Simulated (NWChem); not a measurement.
|  | SMILES | formula | geometry optimised at |
|---|---|---|---|
| A | O=[SiH2] | SiH2O | PBE-D3(BJ)/def2-SVP |
| B | [Al][Cl] | AlCl, singlet | PBE0/def2-SVP |
| C | [F][V]([F])([F])([F])[F] | VF5 | PBE-D3(BJ)/def2-SVP |
| D | O=C1C[SiH2][SiH2]1 | C2H6OSi2 | PBE0/def2-SVP |

### Question
Rank by dipole moment, lowest first, as NWChem gives it at PBE0/def2-SVP. Flexible species stand in one conformer each, which need not be the lowest.

### Answer
C (0.00 D), B (1.27 D), D (2.44 D), A (3.46 D)
